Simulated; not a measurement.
Reactions of C2H8AlClSi, SMILES `[SiH3][CH2][AlH][CH2]Cl`.

Isolated molecules relaxed with PBE0-D4/def2-TZVP; ΔE leaves out vibrations. CCSD(T)/CBS adds triple-zeta CCSD(T) − MP2 to the extrapolated MP2 energy (def2 sets, frozen cores). This one scheme is used for every species. Functionals use def2-TZVPP. Elements past krypton have def2 core potentials. For Br, In, Sn outer-core shells are correlated without core-valence functions, which leaves a few kJ/mol of doubt a bond. Scalar relativity is left out up to krypton. Each species was taken in one conformer, which may not be the lowest. Close contacts that the SMILES don't draw, and that count in the energies: Cl···Al 2.48 Å in `[SiH3][CH2][AlH][CH2]Cl`; Cl···Al 2.70 Å in `[NH2][AlH][CH2]Cl`; Al···Cl 2.46 Å in `Cl[CH2][AlH][Cl]`; Cl···Al 2.55 Å in `C[O][AlH][CH2]Cl`.

| reaction | CCSD(T)/CBS(def2) (eV) |
| --- | --- |
| `[SiH3][CH2][AlH][CH2]Cl` + `[NH2][InH2]` → `[NH2][AlH][CH2]Cl` + `[SiH3][CH2][InH2]` | -0.46 |
| `[SiH3][CH2][AlH][CH2]Cl` + `[Br][SnH3]` → `[SiH3][CH2][AlH][Br]` + `Cl[CH2][SnH3]` | -0.34 |
| `[SiH3][CH2][AlH][CH2]Cl` + `[SiH3][SiH2]Cl` → `[SiH3][CH2][AlH][SiH3]` + `ClC[SiH2]Cl` | ? |
| `[SiH3][CH2][AlH][CH2]Cl` + `C=CCl` → `Cl[CH2][AlH][Cl]` + `C=CC[SiH3]` | -1.81 |
| `[SiH3][CH2][AlH][CH2]Cl` + `C=CF` → `C=[CH][AlH][CH2][SiH3]` + `FCCl` | 0.13 |
| `[SiH3][CH2][AlH][CH2]Cl` + `N[SiH2]F` → `F[SiH2]NC[SiH3]` + `[AlH2][CH2]Cl` | ? |
| `[SiH3][CH2][AlH][CH2]Cl` + `C[O][InH][CH3]` → `C[O][AlH][CH2]Cl` + `[CH3][InH][CH2][SiH3]` | -0.72 |

Problem. Fill in the missing values. (Estimate.)

Solution. The program gave: `[SiH3][CH2][AlH][CH2]Cl` + `[SiH3][SiH2]Cl` → `[SiH3][CH2][AlH][SiH3]` + `ClC[SiH2]Cl`: +0.11 eV; `[SiH3][CH2][AlH][CH2]Cl` + `N[SiH2]F` → `F[SiH2]NC[SiH3]` + `[AlH2][CH2]Cl`: +1.40 eV.

Largest T1 diagnostic: 0.016, for `[NH2][InH2]`.

Wall-clock times of runs on species here (5 to 14 atoms): PBE0-D4/def2-TZVPP single point (22 runs), 0.6 to 7.5 s each; PBE0-D4/def2-TZVP relaxation (21 runs), 4.2 to 96 s each; PBE0-D4/def2-TZVP vibrational analysis (15 runs), 9.5 s to 4 min each; CCSD(T)/def2-TZVPP single point (22 runs), 2.4 s to 10 min each. They ran on 2 to 4 threads of various AMD EPYC, Arm Neoverse and Intel Xeon processors (where recorded). Some hosts were shared, and the program was a development build.
